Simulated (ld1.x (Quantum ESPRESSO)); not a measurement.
## Scattering properties, RRKJ potential for B (Z = 5)

boron, norm-conserving RRKJ (Kleinman–Bylander form), made with ld1.x (Quantum ESPRESSO) 7.5 (PBE, non-relativistic). Core none, reference 1s2 2s1 2p2. Waves: 1s (bound): rc 0.30 bohr; 2p (bound): rc 2.10 bohr; 3d channel at 0.1 Ry: rc 2.00 bohr. Local part: all-electron potential smoothed inside 1.55 bohr (lloc = -2). Core correction: none.

Occupied shells without a wave of their own: 2s. They enter only through the test configuration that unscreens the potential.

The phase is arctan(r·u′/u) with u = r·R(r), unwrapped; energies in Ry, scanned from -15 to 5 Ry. A pole is an energy at which the radial function vanishes at the test radius. The pseudo phase is shifted by a multiple of π to meet the all-electron one at the reference energy, and phase errors are pseudo minus all-electron; the curves can meet again beyond the range given. Levels narrower than the energy grid can be missing from the lists of poles.

```json
{"channel": "s", "radius (bohr)": "2.30", "reference energy (Ry)": "-13.35", "poles, all-electron": "0.30", "poles, pseudo": "0.91", "unbroken range about the reference energy with phases within 0.05 rad": "below -1.8", "phase error 1 Ry above the reference energy (rad)": "+0.000"}
{"channel": "p", "radius (bohr)": "2.30", "reference energy (Ry)": "-0.30", "poles, all-electron": "0.64", "poles, pseudo": "0.66", "unbroken range about the reference energy with phases within 0.05 rad": "below 2.2", "phase error 1 Ry above the reference energy (rad)": "+0.005"}
{"channel": "d", "radius (bohr)": "2.30", "reference energy (Ry)": "0.10", "poles, all-electron": "4.09", "poles, pseudo": "4.15", "unbroken range about the reference energy with phases within 0.05 rad": "the whole range", "phase error 1 Ry above the reference energy (rad)": "+0.001"}
```

A Bessel basis up to 400 Ry misses an occupied level by 0.26 Ry, so cutoffs and ghosts were not judged. The potential misses its own reference levels by up to 2.5 eV, so it is not fit for use.

Phases in the d channel:

| E (Ry) | all-electron | pseudo |
| --- | --- | --- |
| -15.00 | 1.460 | 1.460 |
| -14.04 | 1.457 | 1.457 |
| -13.08 | 1.453 | 1.453 |
| -12.12 | 1.448 | 1.448 |
| -11.16 | 1.444 | 1.444 |
| -10.20 | 1.438 | 1.438 |
| -9.24 | 1.432 | 1.432 |
| -8.28 | 1.424 | 1.424 |
| -7.32 | 1.416 | 1.416 |
| -6.36 | 1.405 | 1.405 |
| -5.40 | 1.393 | 1.393 |
| -4.44 | 1.376 | 1.376 |
| -3.48 | 1.355 | 1.355 |
| -2.52 | 1.325 | 1.325 |
| -1.56 | 1.279 | 1.279 |
| -0.60 | 1.196 | 1.196 |
| 0.36 | 1.001 | 1.001 |
| 1.32 | 0.192 | 0.194 |
| 2.28 | -1.128 | -1.124 |
| 3.24 | -1.452 | -1.448 |
| 4.20 | -1.582 | -1.576 |

The run behind this took 1.3 s (wall time) on one thread (processor not recorded).
